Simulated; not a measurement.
The same redistribution along the group B, Al, Ga, In.

Calculated with an electronic-structure code (gas phase, PBE0-D4/def2-TZVP geometries, no zero-point term in ΔE). CCSD(T)/CBS adds triple-zeta CCSD(T) − MP2 to the extrapolated MP2 energy (def2 sets, frozen cores). This one scheme is used for every species. DFT in def2-TZVPP. B3LYP here is the variant with VWN-RPA as its local correlation; programs differ in this. def2 core potentials past Kr. For Br, Ga, Ge, In outer-core shells are correlated without core-valence functions, which leaves a few kJ/mol of doubt a bond. Scalar relativity is left out up to krypton. One conformer a species, not always the lowest.

```csv
reaction,B3LYP-D4 (kJ/mol),ωB97M-V (kJ/mol)
`COB(O)S` + `C=[C]([GeH3])Br` → `COB(O)Br` + `C=[C](S)[GeH3]`,-25,-26
`C[O][Al]([OH])[SH]` + `C=[C]([GeH3])Br` → `C[O][Al]([OH])[Br]` + `C=[C](S)[GeH3]`,-64,-65
`C[O][Ga]([OH])[SH]` + `C=[C]([GeH3])Br` → `C[O][Ga]([OH])[Br]` + `C=[C](S)[GeH3]`,-48,-48
`C[O][In]([OH])[SH]` + `C=[C]([GeH3])Br` → `C[O][In]([OH])[Br]` + `C=[C](S)[GeH3]`,-54,-53
```

(1) Give the CCSD(T)/CBS values in the same order. (Estimate.)

Largest T1 diagnostic: 0.016, for `C[O][In]([OH])[SH]`.

Results:

(1) The calculation gave: -27, -65, -46, -54 kJ/mol.

Wall times of runs on species here: PBE0-D4/def2-TZVP vibrational analysis (4 runs), 1.9 to 9.2 min each. They ran on 2 to 4 threads of Arm Neoverse V1 or Intel Xeon at 2.6 GHz (where recorded), plus one NVIDIA H100 GPU for one of the runs. Some shared hosts and GPUs; development build.
